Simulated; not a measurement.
Program: an electronic-structure code.

The input (input.yaml):

```yaml
crystal:
  periodic: [false, false, false]
  atoms:
    - { symbol: B, position_ang: [-0.034349, -0.296644, -0.211742] }
    - { symbol: O, position_ang: [0.013237, 0.041605, 1.147248] }
    - { symbol: H, position_ang: [-0.865246, 0.083182, 1.561562] }
    - { symbol: "N", position_ang: [1.222696, -0.382765, -0.885002] }
    - { symbol: H, position_ang: [1.324318, -0.532072, -1.886485] }
    - { symbol: H, position_ang: [2.082898, -0.093949, -0.422059] }
    - { symbol: "N", position_ang: [-1.280373, -0.531823, -0.889622] }
    - { symbol: H, position_ang: [-2.163873, -0.649915, -0.395388] }
    - { symbol: H, position_ang: [-1.325275, -0.872933, -1.849362] }
    - { symbol: H, position_ang: [0.083747, 3.12292, 1.999769] }
    - { symbol: H, position_ang: [0.15392, 2.393195, 1.766679] }
magnetization:
  spin_polarized: true
  initial_magnetization: 1
basis:
  gaussian: { orbitals: def2-SVP }
hamiltonian:
  xc: blyp
  dispersion: d4
neb:
  order_check: false
  images: 7
  f_tol: 0.03
  max_iterations: 8
  final_atoms:
    - { symbol: B, position_ang: [0.13029846, 0.62762345, -0.6934112] }
    - { symbol: O, position_ang: [-0.38024935, 0.08356556, 2.28831604] }
    - { symbol: H, position_ang: [-0.80831041, -0.04310019, 1.40977277] }
    - { symbol: "N", position_ang: [1.33385307, -0.07206272, -0.93301943] }
    - { symbol: H, position_ang: [1.40404888, -1.08856236, -1.00202639] }
    - { symbol: H, position_ang: [2.24013723, 0.38840854, -0.87167747] }
    - { symbol: "N", position_ang: [-1.14919643, -0.02174051, -0.59834929] }
    - { symbol: H, position_ang: [-1.29271182, -1.00464215, -0.84193744] }
    - { symbol: H, position_ang: [-2.00992953, 0.52214431, -0.66023951] }
    - { symbol: H, position_ang: [0.16322966, 1.83334516, -0.54762886] }
    - { symbol: H, position_ang: [-0.41946977, 1.05582191, 2.38579879] }
  initial_path:
    images:
      - { positions_ang: [[-0.034349, -0.296644, -0.211742], [0.013237, 0.041605, 1.147248], [-0.865246, 0.083182, 1.561562], [1.222696, -0.382765, -0.885002], [1.324318, -0.532072, -1.886485], [2.082898, -0.093949, -0.422059], [-1.280373, -0.531823, -0.889622], [-2.163873, -0.649915, -0.395388], [-1.325275, -0.872933, -1.849362], [0.083747, 3.12292, 1.999769], [0.15392, 2.393195, 1.766679]] }
      - { positions_ang: [[-0.02519215, -0.22143314, -0.15082851], [0.00509872, 0.09847022, 1.30336941], [-0.88133989, 0.06981421, 1.70564239], [1.25549683, -0.31078544, -0.84380692], [1.45173152, -0.65755259, -1.62136618], [2.01172371, 0.12367989, -0.59874314], [-1.29286091, -0.43137161, -0.85426242], [-2.12066662, -0.7201796, -0.43021731], [-1.38919884, -0.50991201, -1.76080833], [0.07461703, 2.71018192, 1.57089398], [0.12229061, 2.12988916, 1.61572503]] }
      - { positions_ang: [[-0.01603531, -0.14622228, -0.08991501], [-0.00303955, 0.15533545, 1.45949082], [-0.89743378, 0.05644641, 1.84972278], [1.28829765, -0.23880588, -0.80261184], [1.57914504, -0.78303318, -1.35624737], [1.94054941, 0.34130877, -0.77542728], [-1.30534883, -0.33092022, -0.81890284], [-2.07746025, -0.7904442, -0.46504663], [-1.45312268, -0.14689102, -1.67225465], [0.06548706, 2.29744384, 1.14201896], [0.09066121, 1.86658332, 1.46477105]] }
      - { positions_ang: [[-0.00687846, -0.07101143, -0.02900152], [-0.01117783, 0.21220067, 1.61561223], [-0.91352767, 0.04307862, 1.99380317], [1.32109848, -0.16682632, -0.76141675], [1.70655857, -0.90851378, -1.09112855], [1.86937512, 0.55893766, -0.95211141], [-1.31783674, -0.23046883, -0.78354326], [-2.03425387, -0.86070879, -0.49987594], [-1.51704652, 0.21612997, -1.58370098], [0.05635709, 1.88470576, 0.71314394], [0.05903182, 1.60327749, 1.31381708]] }
      - { positions_ang: [[0.00227839, 0.00419943, 0.03191198], [-0.0193161, 0.26906589, 1.77173365], [-0.92962155, 0.02971082, 2.13788356], [1.35389931, -0.09484677, -0.72022167], [1.83397209, -1.03399437, -0.82600974], [1.79820083, 0.77656654, -1.12879555], [-1.33032466, -0.13001744, -0.74818368], [-1.99104749, -0.93097339, -0.53470526], [-1.58097036, 0.57915096, -1.4951473], [0.04722712, 1.47196768, 0.28426891], [0.02740243, 1.33997165, 1.16286311]] }
      - { positions_ang: [[0.03428341, 0.16005544, -0.14941882], [-0.10954942, 0.22269081, 1.90087924], [-0.89929377, 0.01150807, 1.95585586], [1.34888775, -0.08915076, -0.77342111], [1.72649129, -1.04763637, -0.8700139], [1.90868493, 0.67952704, -1.06451603], [-1.2850426, -0.10294821, -0.71072509], [-1.81646357, -0.94939058, -0.6115133], [-1.68821015, 0.56489929, -1.28642035], [0.07622775, 1.56231205, 0.07629447], [-0.08431562, 1.26893421, 1.46859703]] }
      - { positions_ang: [[0.06628843, 0.31591144, -0.33074961], [-0.19978273, 0.17631572, 2.03002484], [-0.86896598, -0.00669468, 1.77382816], [1.34387619, -0.08345474, -0.82662055], [1.61901049, -1.06127836, -0.91401806], [2.01916903, 0.58248754, -1.00023651], [-1.23976055, -0.07587898, -0.67326649], [-1.64187966, -0.96780777, -0.68832135], [-1.79544994, 0.55064763, -1.07769341], [0.10522839, 1.65265642, -0.13167997], [-0.19603367, 1.19789678, 1.77433095]] }
      - { positions_ang: [[0.09829344, 0.47176744, -0.51208041], [-0.29001604, 0.12994064, 2.15917044], [-0.8386382, -0.02489744, 1.59180046], [1.33886463, -0.07775873, -0.87981999], [1.51152968, -1.07492036, -0.95802223], [2.12965313, 0.48544804, -0.93595699], [-1.19447849, -0.04880975, -0.63580789], [-1.46729574, -0.98622496, -0.7651294], [-1.90268973, 0.53639597, -0.86896646], [0.13422902, 1.74300079, -0.33965442], [-0.30775172, 1.12685935, 2.08006487]] }
      - { positions_ang: [[0.13029846, 0.62762345, -0.6934112], [-0.38024935, 0.08356556, 2.28831604], [-0.80831041, -0.04310019, 1.40977277], [1.33385307, -0.07206272, -0.93301943], [1.40404888, -1.08856236, -1.00202639], [2.24013723, 0.38840854, -0.87167747], [-1.14919643, -0.02174051, -0.59834929], [-1.29271182, -1.00464215, -0.84193744], [-2.00992953, 0.52214431, -0.66023951], [0.16322966, 1.83334516, -0.54762886], [-0.41946977, 1.05582191, 2.38579879]] }
```

Launched with:

```bash
$ dft run input.yaml --threads 2 --pin off --max-ram 3072MiB --backend cpu --events-out ev --progress --plain --runs-dir out
```

Question: Does this input run?

Answer: The input was rejected before any iteration.

```
Error: a molecule whose nuclei and cores have a total charge of 34 cannot have a net charge of 0 together with 1 unpaired electrons
```

The BLYP-D4/def2-SVP path search behind this (11 atoms in its input) lasted 0.04 s of wall time on 2 threads of Intel Xeon Platinum 8259CL (Skylake/Cascade Lake), with a peak memory of 0.063 GiB. The host was shared with other jobs. The program was a development build.
